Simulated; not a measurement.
Np XXXIV, 60 electrons, occupied as [Kr] 4d10 4f14 (the NIST ground configuration).

All-electron calculation, Dirac Kohn-Sham, PBE, spin-unpolarised, spherical densities, finite nucleus; Fermi nuclear charge, rms radius 5.7436 fm. Program: a radial shooting solver on a logarithmic mesh with Libxc functionals.

Energy parts (eV):
part                       energy
total                  -771271.64
kinetic                 950696.23
electron-nucleus      -1933049.33
Hartree                 223312.44
exchange-correlation    -12230.97

Orbitals (lengths in bohr, moments of r in powers of bohr; <r^-3> diverges for s and p1/2; r(max) is where P^2 peaks):
orbital  occ.  eigenvalue (eV)      <r^2>  <1/r>  <r^-3>    r(max)
1s1/2       2        -119771.1  0.0002542  124.8       -  0.007972
2s1/2       2        -23283.13   0.003733  31.66       -   0.04776
2p1/2       2        -22524.01   0.002563  31.65       -   0.03396
2p3/2       4        -18480.56   0.003724  23.09   36800   0.04301
3s1/2       2        -6625.977    0.02408  11.53       -    0.1347
3p1/2       2        -6275.565    0.02158  11.45       -    0.1245
3p3/2       4        -5337.652    0.02763  9.182    9210    0.1425
3d3/2       4        -4777.231    0.02067  9.088    1644    0.1094
3d5/2       6        -4587.397    0.02228  8.634    1257    0.1141
4s1/2       2        -2395.740     0.1095  4.995       -    0.2985
4p1/2       2        -2235.584     0.1086  4.893       -    0.2939
4p3/2       4        -1983.176     0.1337  4.124    2523    0.3277
4d3/2       4        -1726.280     0.1308  3.960   427.8    0.3144
4d5/2       6        -1678.964     0.1383  3.805   319.5    0.3239
4f5/2       6        -1342.133     0.1252  3.573   81.57    0.2723
4f7/2       8        -1329.174     0.1285  3.516   76.44    0.2763
5s1/2       0        -1176.219     0.3915  2.487       -    0.5884
5p1/2       0        -1106.630     0.4067  2.413       -    0.5975
5p3/2       0        -1023.416     0.4748  2.148   861.9    0.6516

The highest occupied level is 4f7/2 at -1329.2 eV. Summed over all electrons, <r^2> = 4.549 bohr^2, which gives a Langevin (diamagnetic) susceptibility term of -3.6 x 10^-6 cm^3/mol. The electron density at the nucleus is 6.738e+06 e/bohr^3.

The run behind this took 0.13 s of wall time on one thread (processor not recorded).
